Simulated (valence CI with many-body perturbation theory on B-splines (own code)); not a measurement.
The numbers below are computed, except where a source is named.
## Hyperfine factors and g values of Bh⁹²⁺

Level of theory: relativistic CI+MBPT: five valence electrons over a frozen Dirac-Fock core [Ne], a basis of 11 s, 11 p, 10 d, 8 f, 5 g, 2 h functions for each j, with the one-electron correlation potential Σ1, the two-electron term Σ2, the three-electron term Σ3, Breit, model QED; selected CI, second order for the rest, scaled by the run's own slope (own B-spline code, finite nucleus).

The last digits are not significant, and no measured levels were compared; by estimate large intervals hold to a few tenths of a per cent, small ones and those within an open d or f shell to about a per cent. Among the levels kept, up to 3900 cm⁻¹ of a level comes from second order outside the variational space, and about a tenth of that is noise between levels of different J, which matters for small intervals.

A/g_I is the dipole constant over the nuclear g factor μ/I (μ in nuclear magnetons, uniformly magnetised nucleus), B/Q the quadrupole constant per barn. Both hold the static response of the core; the bare values leave it out. Large factors of s and p1/2 electrons are usually good to 5 to 10 %; those of open d and f shells near neutrality can be off by tens of per cent, and small factors of p3/2, d and f electrons come from cancelling terms and can be off by a factor of two or in sign, in half-filled shells by more. B is blank for J = 1/2, where it vanishes, and for nearly pure S terms. Energies count from the lowest level.

Levels are named by their leading jj configuration (3d3/2^4 stands for four electrons in 3d with j = 3/2), which in mixed levels can hold well under half, so a name can repeat and another be missing. Letters in brackets count levels of one name in rising energy.

```csv
Level,E (× 10³ cm⁻¹),g,A/g_I (MHz),A/g_I bare,B/Q (MHz/b),B/Q bare
(3s^2 3p1/2^2 3p3/2) J=3/2,0.00,1.308,788000,780000,1770000,1760000
(3s^2 3p1/2^2 3d3/2) J=3/2,3004.0,0.766,426000,447000,329000,336000
(3s^2 3p1/2^2 3d5/2) J=5/2,6753.3,1.173,157000,166000,289000,291000
(3s^2 3p1/2 3p3/2^2) J=3/2,18396,1.440,-2920000,-2880000,47800,47300
(3s^2 3p1/2 3p3/2^2) J=5/2,18524,1.166,4520000,4460000,-952,-916
(3s^2 3p1/2 3p3/2^2) J=1/2,18735,0.619,1.94e+07,1.91e+07,,
(3s 3p1/2^2 3p3/2^2) J=5/2,21004,1.410,9530000,9380000,163000,161000
(3s^2 3p1/2 3p3/2 3d3/2) J=3/2 [a],21246,1.064,-4380000,-4290000,-290000,-286000
(3s^2 3p1/2 3p3/2 3d3/2) J=5/2 [a],21334,0.957,3390000,3350000,-105000,-99500
(3s^2 3p1/2 3p3/2 3d3/2) J=1/2 [a],21352,0.959,2.88e+07,2.84e+07,,
(3s^2 3p1/2 3p3/2 3d3/2) J=1/2 [b],21419,1.155,1.66e+07,1.63e+07,,
(3s^2 3p1/2 3p3/2 3d3/2) J=3/2 [b],21435,0.948,2780000,2750000,-761000,-756000
(3s^2 3p1/2 3p3/2 3d3/2) J=7/2,21472,0.983,3290000,3260000,2090000,2080000
(3s^2 3p1/2 3p3/2 3d3/2) J=5/2 [b],21926,1.122,-544000,-523000,1870000,1850000
(3s^2 3p1/2 3p3/2 3d3/2) J=1/2 [c],22130,1.666,1.57e+07,1.55e+07,,
(3s^2 3p1/2 3p3/2 3d3/2) J=3/2 [c],22197,1.180,-3250000,-3180000,79400,75800
(3s 3p1/2^2 3p3/2 3d3/2) J=5/2 [a],23965,1.209,7930000,7810000,536000,529000
(3s 3p1/2^2 3p3/2 3d3/2) J=3/2 [a],23984,1.174,1950000,1930000,97500,91800
(3s 3p1/2^2 3p3/2 3d3/2) J=1/2 [a],24031,2.207,2.37e+07,2.33e+07,,
(3s 3p1/2^2 3p3/2 3d3/2) J=7/2,24114,1.182,7270000,7160000,2070000,2060000
(3s 3p1/2^2 3p3/2 3d3/2) J=3/2 [b],24297,1.011,5190000,5120000,-834000,-826000
(3s^2 3p1/2 3d3/2^2) J=5/2,24304,0.787,716000,729000,565000,563000
(3s 3p1/2^2 3p3/2 3d3/2) J=1/2 [b],24467,0.532,9680000,9550000,,
(3s 3p1/2^2 3p3/2 3d3/2) J=5/2 [b],24669,0.865,-582000,-551000,783000,782000
(3s^2 3p1/2 3p3/2 3d5/2) J=7/2 [a],24907,1.287,-1710000,-1680000,1910000,1900000
(3s^2 3p1/2 3p3/2 3d5/2) J=9/2,25052,1.156,2510000,2480000,2060000,2050000
(3s^2 3p1/2 3p3/2 3d5/2) J=3/2 [a],25089,1.297,-3590000,-3530000,-719000,-711000
(3s^2 3p1/2 3p3/2 3d5/2) J=5/2 [a],25134,1.081,3690000,3650000,-1280000,-1260000
(3s^2 3p1/2 3d3/2^2) J=1/2,25175,0.619,1.84e+07,1.81e+07,,
(3s^2 3p1/2 3d3/2^2) J=3/2,25260,0.805,-3130000,-3060000,-174000,-172000
(3s^2 3p1/2 3p3/2 3d5/2) J=5/2 [b],25320,1.282,-1920000,-1880000,-87700,-84800
(3s^2 3p1/2 3p3/2 3d5/2) J=7/2 [b],25377,1.120,3060000,3020000,-188000,-183000
(3s^2 3p1/2 3p3/2 3d5/2) J=3/2 [b],25497,0.922,6200000,6120000,174000,173000
(3s^2 3p1/2 3p3/2 3d5/2) J=1/2,25524,1.213,-6550000,-6430000,,
(3s 3p1/2^2 3d3/2^2) J=3/2,27064,0.501,-8960000,-8790000,3560,3910
(3s 3p1/2^2 3d3/2^2) J=5/2,27202,1.016,9790000,9640000,-487,-636
(3s 3p1/2^2 3d3/2^2) J=1/2,27493,2.055,4.73e+07,4.65e+07,,
(3s 3p1/2^2 3p3/2 3d5/2) J=9/2,27506,1.307,5620000,5530000,2050000,2030000
(3s 3p1/2^2 3p3/2 3d5/2) J=5/2,27747,1.335,8850000,8710000,-999000,-989000
(3s 3p1/2^2 3p3/2 3d5/2) J=7/2 [a],27835,1.254,3690000,3640000,791000,787000
```

The run behind this took 2.5 min on one thread of Arm Neoverse V1. The host was shared, so the time is rough.
